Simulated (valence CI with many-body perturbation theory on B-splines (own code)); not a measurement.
## Valence orbitals of Lr XXXI

Level of theory: valence CI with perturbative core correlation (CI+MBPT): five valence electrons over a frozen Dirac-Fock core [Xe] 4f14, radial functions for each j: 7 s, 7 p, 8 d, 6 f, 4 g, 1 h, with the one-electron correlation potential Σ1 (screened to all orders), the two-electron term Σ2, the three-electron term Σ3, Breit, model QED; selected single and double excitations, second order for the rest (own B-spline code, finite nucleus).

The last digits are not significant, and no measured levels were compared; by estimate large intervals hold to a few tenths of a per cent, small ones and those within an open d or f shell to about a per cent. Only levels of the ground parity were solved; by the run's estimate the other parity begins above the list, which can be wrong where configurations are misplaced.

These are the spectroscopic orbitals of the CI (the correlating ones are not listed), shaped by the core and the other valence electrons. h is the expectation value of the core's Dirac-Fock operator, without the valence repulsion; Σ1 is computed up to l = 3 at one energy for each symmetry, that of its lowest orbital but kept below the first core excitation, so for empty shells it is not the orbital's own correlation shift; Breit and QED include the response of the core.

```
Orbital  h (hartree)  Σ1 (cm⁻¹)  Breit (cm⁻¹)  QED (cm⁻¹)  ⟨r⟩ (bohr)
  6s1/2      -31.263     -15169          5018        4005      0.8930
  7s1/2      -20.606      -5980          2673        2137       1.357
  8s1/2      -14.646      -3138          1562        1272       1.918
  6p1/2      -29.621     -14548          7520         564      0.9203
  7p1/2      -19.705      -6076          4113         313       1.396
  8p1/2      -14.096      -3257          2409         190       1.970
  6p3/2      -27.314     -10201          3230         672       1.005
  7p3/2      -18.455      -4661          1849         387       1.495
  8p3/2      -13.337      -2601          1336         239       2.086
  5d3/2      -40.322     -20374          6338        -780      0.6102
  6d3/2      -24.765      -9366          2838        -256       1.050
  7d3/2       -17.01      -4676          1581        -137       1.573
  5d5/2      -39.408     -18618          3687        -355      0.6271
  6d5/2      -24.335      -9247          1755       -83.9       1.070
  7d5/2      -16.769      -4655          1020       -42.4       1.597
  5f5/2      -32.877     -35131          1186        -677      0.6680
  6f5/2      -21.261     -10161           699        -271       1.151
  5f7/2      -32.647     -30331          16.0        -512      0.6750
  6f7/2      -21.141      -9637           146        -197       1.159
  5g7/2      -26.525                     -495        -329      0.7211
  5g9/2      -26.499                     -923        -292      0.7232
```

Among the shells of the start configuration 5d5, Σ1 is largest in size for 5d3/2, where it is 0.23 % of h.

Lowest root of each symmetry, sizes in configuration state functions:

| J | Parity | Roots | Reference | Variational | Second order | Change by selected CI (cm⁻¹) | Change by second order (cm⁻¹) |
| --- | --- | --- | --- | --- | --- | --- | --- |
| 1/2 | even | 4 | 13 | 21227 | 398340 | -22448 | -24 |
| 3/2 | even | 7 | 19 | 25909 | 758385 | -20169 | -55 |
| 5/2 | even | 10 | 24 | 26791 | 1242943 | -19554 | -89 |
| 7/2 | even | 7 | 20 | 24490 | 1170878 | -19348 | -149 |
| 9/2 | even | 5 | 14 | 24572 | 1165948 | -19880 | -152 |
| 11/2 | even | 3 | 7 | 25720 | 1086484 | -18343 | -56 |
| 13/2 | even | 1 | 3 | 18299 | 628765 | -17609 | -38 |

The run behind this needed 4.9 min on one thread of Arm Neoverse V2. The host was shared, so the time is rough.
